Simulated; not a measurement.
Rf4+, configuration [Hg] 5f14 6p5.75 7p0.25 (fractional occupations, a model configuration). Method: Dirac Kohn-Sham, OLYP, spin-unpolarised, spherical densities, point nucleus; open shells fill j = l - 1/2 first; computed with a radial shooting solver on a logarithmic mesh with Libxc functionals. Some entries of the table are withheld. Estimate them.

orbital,occ.,eigenvalue (eV),<r> (bohr),<1/r> (bohr^-1)
1s1/2,2,-157810.9,0.01119,158.3
2s1/2,2,-31003.65,0.04609,41.24
2p1/2,2,-29980.32,0.03659,40.97
2p3/2,4,-22771.98,0.04863,26.31
3s1/2,2,-8150.589,0.1211,14.67
3p1/2,2,(1),0.1129,14.52
3p3/2,4,(2),0.1344,10.61
3d3/2,4,-5302.211,(3),10.52
3d5/2,6,-4984.488,(4),9.850
4s1/2,2,-2250.498,0.2606,6.271
4p1/2,2,-2038.189,0.2573,(5)
4p3/2,4,-1564.248,0.2976,(6)
4d3/2,4,-1243.205,0.2902,4.635
4d5/2,6,-1161.400,0.3014,4.399
4f5/2,6,-738.0376,0.2824,4.171
4f7/2,8,-714.7665,0.2877,4.083
5s1/2,2,-563.9103,0.5245,2.864
5p1/2,2,-474.6340,0.5385,2.743
5p3/2,4,-347.3881,0.6221,2.224
5d3/2,4,-220.3413,0.6727,2.008
5d5/2,6,-201.8177,0.7003,1.910
6s1/2,2,-117.5690,1.133,1.204
6p1/2,2,-89.6271,1.240,1.084
6p3/2,3.75,-67.9816,1.480,0.8737
5f5/2,6,-59.3120,0.9143,1.441
5f7/2,8,-56.2688,0.9403,1.399
6d3/2,0,-37.6990,(7),0.6410
7s1/2,0,-36.7914,2.620,0.4875
6d5/2,0,-35.9759,(8),0.6082
7p1/2,0.25,-30.1309,(9),0.4261
7p3/2,0,-26.4562,(10),0.3741

Answer. 
(1) 3p1/2 eigenvalue (eV): -7692.211
(2) 3p3/2 eigenvalue (eV): -5977.883
(3) 3d3/2 <r> (bohr): 0.1150
(4) 3d5/2 <r> (bohr): 0.1211
(5) 4p1/2 <1/r> (bohr^-1): 6.139
(6) 4p3/2 <1/r> (bohr^-1): 4.803
(7) 6d3/2 <r> (bohr): 1.976
(8) 6d5/2 <r> (bohr): 2.072
(9) 7p1/2 <r> (bohr): 2.973
(10) 7p3/2 <r> (bohr): 3.365

Cost: the calculation behind this took 0.3 s (wall time) on one thread (processor not recorded).
